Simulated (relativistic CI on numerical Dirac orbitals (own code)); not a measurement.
Line list: Forbidden lines, Mt XV

Method of calculation: Dirac-Coulomb-Breit CI, separate exchange-only KLI orbitals for each configuration, model QED (radiative potential, 1s self-energy scaled to tabulated hydrogen-like ionisation energies), unscaled Slater integrals (own radial code, finite nucleus).

CI space (outside the closed core [Xe] 4f14 5d10): 5f9 6s2 6p6, 5f11 6s2 6p4, 5f10 6s2 6p5, 5f11 6p6, 5f10 6s 6p6, 5f11 6s 6p5, 5f8 6s2 6p6 7s, 5f10 6p6 7s. Levels of other configurations are missing.

| λ vac (Å) | Lower | Upper | Type | A (s⁻¹) | E lower (eV) | E upper (eV) |
| --- | --- | --- | --- | --- | --- | --- |
| 2217.9 | 5f11 6s2 6p4 6K°_19/2 [1] | 5f11 6s2 6p4 6K°_17/2 [21] | M1 | 2.83e+03 | 0.0000 | 5.5902 |
| 2429.3 | 5f11 6s2 6p4 6K°_19/2 [1] | 5f11 6s2 6p4 4I°_15/2 [20] | E2 | 3.30e+00 | 0.0000 | 5.1037 |
| 2563.5 | 5f11 6s2 6p4 4K°_17/2 [2] | 5f11 6s2 6p4 6I°_15/2 [22] | M1 | 1.64e+03 | 1.1738 | 6.0103 |
| 2655.0 | 5f11 6s2 6p4 4I°_15/2 [3] | 5f11 6s2 6p4 4I°_13/2 [26] | M1 | 1.33e+03 | 1.6665 | 6.3363 |
| 2776.4 | 5f11 6s2 6p4 4H°_13/2 [4] | 5f11 6s2 6p4 4I°_13/2 [26] | M1 | 1.72e+02 | 1.8706 | 6.3363 |
| 2849.6 | 5f11 6s2 6p4 4H°_13/2 [4] | 5f11 6s2 6p4 2H°_11/2 [24] | M1 | 1.13e+02 | 1.8706 | 6.2215 |
| 2854.3 | 5f11 6s2 6p4 4I°_15/2 [3] | 5f11 6s2 6p4 6I°_15/2 [22] | M1 | 7.82e+01 | 1.6665 | 6.0103 |
| 3154.9 | 5f11 6s2 6p4 4K°_17/2 [2] | 5f11 6s2 6p4 4I°_15/2 [20] | M1 | 8.97e+01 | 1.1738 | 5.1037 |
| 3423.9 | 5f11 6s2 6p4 2H°_11/2 [5] | 5f11 6s2 6p4 4F°_9/2 [23] | M1 | 1.42e+01 | 2.5163 | 6.1374 |
| 3724.5 | 5f11 6s2 6p4 2F°_7/2 [8] | 5f11 6s2 6p4 2F°_7/2 [25] | M1 | 6.24e+00 | 2.9895 | 6.3184 |
| 3786.1 | 5f11 6s2 6p4 4H°_13/2 [7] | 5f11 6s2 6p4 2H°_11/2 [24] | M1 | 6.45e+01 | 2.9469 | 6.2215 |
| 3834.9 | 5f11 6s2 6p4 4H°_13/2 [4] | 5f11 6s2 6p4 4I°_15/2 [20] | M1 | 1.72e+01 | 1.8706 | 5.1037 |
| 3938.7 | 5f11 6s2 6p4 2F°_7/2 [8] | 5f11 6s2 6p4 4F°_9/2 [23] | M1 | 8.33e-01 | 2.9895 | 6.1374 |
| 4174.7 | 5f11 6s2 6p4 4H°_13/2 [4] | 5f11 6s2 6p4 4G°_11/2 [16] | M1 | 4.80e+01 | 1.8706 | 4.8405 |
| 4177.9 | 5f11 6s2 6p4 4F°_9/2 [9] | 5f11 6s2 6p4 2F°_7/2 [25] | M1 | 1.76e+00 | 3.3508 | 6.3184 |
| 4318.9 | 5f11 6s2 6p4 4F°_9/2 [9] | 5f11 6s2 6p4 2H°_11/2 [24] | M1 | 8.63e+00 | 3.3508 | 6.2215 |
| 4339.6 | 5f11 6s2 6p4 4G°_11/2 [10] | 5f11 6s2 6p4 2H°_11/2 [24] | M1 | 1.27e+01 | 3.3645 | 6.2215 |
| 4449.2 | 5f11 6s2 6p4 4F°_9/2 [9] | 5f11 6s2 6p4 4F°_9/2 [23] | M1 | 1.79e+00 | 3.3508 | 6.1374 |
| 4471.2 | 5f11 6s2 6p4 4G°_11/2 [10] | 5f11 6s2 6p4 4F°_9/2 [23] | M1 | 6.61e+00 | 3.3645 | 6.1374 |
| 5334.4 | 5f11 6s2 6p4 2H°_11/2 [5] | 5f11 6s2 6p4 4G°_11/2 [16] | M1 | 1.20e+00 | 2.5163 | 4.8405 |
| 5457.8 | 5f11 6s2 6p4 2D°_5/2 [12] | 5f11 6s2 6p4 2F°_7/2 [25] | M1 | 1.81e+01 | 4.0467 | 6.3184 |
| 5660.5 | 5f11 6s2 6p4 4I°_15/2 [3] | 5f11 6s2 6p4 4H°_13/2 [11] | M1 | 2.79e+01 | 1.6665 | 3.8569 |
| 6259.9 | 5f11 6s2 6p4 2F°_7/2 [8] | 5f11 6s2 6p4 2F°_7/2 [18] | M1 | 1.07e+00 | 2.9895 | 4.9702 |
| 6429.5 | 5f11 6s2 6p4 2F°_7/2 [8] | 5f11 6s2 6p4 2D°_5/2 [17] | M1 | 5.63e+00 | 2.9895 | 4.9179 |
| 6463.4 | 5f11 6s2 6p4 4F°_9/2 [14] | 5f11 6s2 6p4 2F°_7/2 [25] | M1 | 3.85e+00 | 4.4002 | 6.3184 |
| 6581.2 | 5f11 6s2 6p4 2H°_11/2 [5] | 5f11 6s2 6p4 4F°_9/2 [14] | M1 | 1.20e+00 | 2.5163 | 4.4002 |
| 7111.7 | 5f11 6s2 6p4 2F°_7/2 [8] | 5f11 6s2 6p4 4D°_7/2 [15] | M1 | 1.27e+01 | 2.9895 | 4.7329 |
| 7136.8 | 5f11 6s2 6p4 4F°_9/2 [14] | 5f11 6s2 6p4 4F°_9/2 [23] | M1 | 3.58e+00 | 4.4002 | 6.1374 |
| 7656.3 | 5f11 6s2 6p4 4F°_9/2 [9] | 5f11 6s2 6p4 2F°_7/2 [18] | M1 | 2.86e+00 | 3.3508 | 4.9702 |
| 8399.8 | 5f11 6s2 6p4 4G°_11/2 [10] | 5f11 6s2 6p4 4G°_11/2 [16] | M1 | 1.24e+00 | 3.3645 | 4.8405 |
| 8970.3 | 5f11 6s2 6p4 4F°_9/2 [9] | 5f11 6s2 6p4 4D°_7/2 [15] | M1 | 1.14e+00 | 3.3508 | 4.7329 |
| 9195.8 | 5f11 6s2 6p4 2F°_7/2 [18] | 5f11 6s2 6p4 2F°_7/2 [25] | M1 | 1.16e+00 | 4.9702 | 6.3184 |
| 9248.2 | 5f11 6s2 6p4 2H°_11/2 [5] | 5f11 6s2 6p4 4H°_13/2 [11] | M1 | 1.92e+00 | 2.5163 | 3.8569 |
| 9684.0 | 5f11 6s2 6p4 4I°_15/2 [3] | 5f11 6s2 6p4 4H°_13/2 [7] | M1 | 1.75e+00 | 1.6665 | 2.9469 |
| 9944.0 | 5f11 6s2 6p4 4H°_13/2 [11] | 5f11 6s2 6p4 4I°_15/2 [20] | M1 | 3.19e+00 | 3.8569 | 5.1037 |
| 10562.6 | 5f11 6s2 6p4 6K°_19/2 [1] | 5f11 6s2 6p4 4K°_17/2 [2] | M1 | 3.28e+00 | 0.0000 | 1.1738 |
| 10621.8 | 5f11 6s2 6p4 2F°_7/2 [18] | 5f11 6s2 6p4 4F°_9/2 [23] | M1 | 1.46e+00 | 4.9702 | 6.1374 |
| 11520.4 | 5f11 6s2 6p4 4H°_13/2 [4] | 5f11 6s2 6p4 4H°_13/2 [7] | M1 | 7.27e-01 | 1.8706 | 2.9469 |
| 11727.9 | 5f11 6s2 6p4 2F°_7/2 [8] | 5f11 6s2 6p4 2D°_5/2 [12] | M1 | 1.04e+00 | 2.9895 | 4.0467 |
| 11971.2 | 5f11 6s2 6p4 4G°_11/2 [10] | 5f11 6s2 6p4 4F°_9/2 [14] | M1 | 6.50e-01 | 3.3645 | 4.4002 |
| 12604.9 | 5f11 6s2 6p4 4H°_13/2 [11] | 5f11 6s2 6p4 4G°_11/2 [16] | M1 | 2.88e+00 | 3.8569 | 4.8405 |
| 14231.5 | 5f11 6s2 6p4 2D°_5/2 [12] | 5f11 6s2 6p4 2D°_5/2 [17] | M1 | 1.56e+00 | 4.0467 | 4.9179 |
| 14857.0 | 5f11 6s2 6p4 2H°_11/2 [5] | 5f11 6s2 6p4 4F°_9/2 [9] | M1 | 1.23e+00 | 2.5163 | 3.3508 |
| 19203.9 | 5f11 6s2 6p4 4H°_13/2 [4] | 5f11 6s2 6p4 2H°_11/2 [5] | M1 | 3.87e-01 | 1.8706 | 2.5163 |
| 25162.2 | 5f11 6s2 6p4 4K°_17/2 [2] | 5f11 6s2 6p4 4I°_15/2 [3] | M1 | 2.88e-01 | 1.1738 | 1.6665 |

Terms are leading LS components. Brackets give the number of a level in order of energy, since labels repeat. The list gives strong lines, with weight on those to low levels, among the lowest 200 of 2907 levels, so that lines to higher ones, which can be the strongest, are missing. Levels whose partners in the same complex of configurations lie outside the list can be far off, and so can their lines. Rates are taken at the computed energies, electric ones in the length gauge.

At this charge energies of transitions that change n are usually good to better than 1 %, and those within a shell (Δn = 0) to a few per cent. Terms inside the open d or f shell come out 10 to 20 % too wide with unscaled integrals. Levels and lines within the n = 5 or 6 shells can be off by up to 10 % or somewhat more, and those that change n by about 2 %, since core polarisation is missing. The computed lowest level isn't the tabulated ground level, which NIST ASD gives as 5f9 6H°15/2.

LS names give the leading component of a level, which can be under half, so a name can repeat, a term be missing and a line seem to break the LS rules.

The run behind this took 2.4 s on one thread (processor not recorded).
